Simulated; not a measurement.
Reactions of BClH$_{4}$OSi (`OB([SiH3])Cl`).

Program: an electronic-structure code. Geometries: PBE0-D4/def2-TZVP. ΔE: electronic, gas phase. CCSD(T)/CBS is the MP2 limit (def2-TZVPP, def2-QZVPP) plus CCSD(T) − MP2 in def2-TZVPP, frozen cores. This one scheme is used for every species. Functionals use def2-TZVPP. B3LYP here is the variant with VWN-RPA as its local correlation; programs differ in this. def2 core potentials past Kr. For In outer-core shells are correlated without core-valence functions, which leaves a few kJ/mol of doubt a bond. Scalar relativity is left out up to krypton. Each species was taken in one conformer, which may not be the lowest.

```
                                                                  reaction  B3LYP-D4 (eV)  HF/CBS(def2) (eV)
            `OB([SiH3])Cl` + `C[O][Zn][OH]` → `C[O][Zn][O][SiH3]` + `OBCl`          -1.29              -1.69
                                   `OB([SiH3])Cl` + H₂O → `OB(O)Cl` + SiH₄          -1.49              -1.74
                                        `OB([SiH3])Cl` → `OBCl` + `[SiH2]`           2.21               1.97
                         `OB([SiH3])Cl` + `OCF` → `OC(F)B([SiH3])Cl` + H₂O           1.63               1.80
                 `OB([SiH3])Cl` + `OCS[SiH3]` → `[SiH3]OCS[SiH3]` + `OBCl`          -1.07              -1.31
                                       `OB([SiH3])Cl` + H₂ → `OBCl` + SiH₄          -0.42              -0.74
                                 `OB([SiH3])Cl` + `CF` → `OB(Cl)CF` + SiH₄          -0.04              -0.10
`OB([SiH3])Cl` + `[OH][In]([Cl])[Cl]` → `[SiH3][O][In]([Cl])[Cl]` + `OBCl`          -1.19              -1.55
```

(1) Give the CCSD(T)/CBS values in the same order. (Estimate.)

Largest T1 diagnostic: 0.017, for `C[O][Zn][OH]`.

Results:

(1) The program gave: -1.31, -1.43, 2.24, 1.57, -1.06, -0.41, -0.02, -1.24 eV.

Wall times of runs on species here (2 to 13 atoms): PBE0-D4/def2-TZVPP single point (17 runs), 0.05 to 10 s each on 2 to 4 threads, plus one NVIDIA H100 GPU for one of the runs; PBE0-D4/def2-TZVP vibrational analysis (16 runs), 0.15 s to 4 min each on 2 to 4 threads, plus one NVIDIA H100 GPU for one of the runs. They ran on various AMD EPYC and Arm Neoverse processors (where recorded). Some hosts and some GPUs were shared, and the program was a development build.
